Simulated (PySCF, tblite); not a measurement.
C3H10BrNSi2.
Geometry (GFN2-xTB, Å), atoms numbered from 1 in this order:
```xyz
17
C3H10BrNSi2 angstrom
C     -3.1634   -0.3166   -0.5260
N     -1.7275   -0.2095   -0.4161
Si    -0.9699    0.9025    0.6502
C      0.8785    0.7936    0.2854
C      1.6935   -0.2161    0.5499
Si     3.5504   -0.3707    0.2233
Br     0.9743   -1.8098    1.3727
H     -3.5983   -0.9569    0.2485
H     -3.5970    0.6759   -0.4272
H     -3.4339   -0.7207   -1.5033
H     -1.2843   -1.1055   -0.5610
H     -1.1740    0.6969    2.0952
H     -1.4497    2.2326    0.2669
H      1.3455    1.6589   -0.1667
H      4.2090   -0.6125    1.5067
H      3.9955    0.8802   -0.3887
H      3.7441   -1.5103   -0.6733
```

Jobs on this species (17 atoms, 98 electrons) with PySCF (density fitting) and tblite. Hardware of each: one thread of an Intel Xeon at 2.70 GHz (shared host). Times come from a shared host and carry two figures at best.

```
level and settings                                                               work  basis functions  SCF cycles  wall time
          GFN2-xTB                                      Hessian by finite differences                –           –          –
          GFN2-xTB                                                  L-BFGS relaxation                –           –          –
   B3LYP/def2-SVPD  8 singlets by full TDDFT, 3 Tamm–Dancoff triplets, polarisability              249          12    1.8 min
     PBE0/pcSseg-1                            shieldings, charges and field gradients              207          11       62 s
```

Problem. Fill in the missing figures.

Solution. 
